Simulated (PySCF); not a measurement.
ClHSSe. Atoms are numbered in the order given.

```xyz
4

Se    -0.0423     0.0740     0.6727
Cl     1.5039     0.8579    -0.7064
S     -1.4546    -0.9349    -0.6360
H     -0.8552    -2.1419    -0.6852
```
Charge 0, spin multiplicity 1.

Geometry optimised at B3LYP-D3(BJ)/def2-TZVP. The values are those of a single conformer.

Level of theory: B3LYP/def2-TZVPD (PySCF).

Mulliken values depend strongly on the basis, most of all with diffuse functions as here. ESP charges are fitted to the potential on shells at 1.4 to 2.0 van der Waals radii. Atomic charges (e):

```
atom  ESP fit  Mulliken  meta-Löwdin    IAO
----  -------  --------  -----------  -----
Se1      0.09      0.24          [?]   0.24
Cl2     -0.13     -0.22          [?]  -0.25
S3      -0.11     -0.21          [?]  -0.09
H4       0.15      0.19          [?]   0.10
```

### Question
Fill in the missing entries. (An estimate is asked for; the answer gives what the named calculation found.)

### Answer

- Se1, meta-Löwdin: 0.23
- Cl2, meta-Löwdin: -0.24
- S3, meta-Löwdin: -0.09
- H4, meta-Löwdin: 0.10
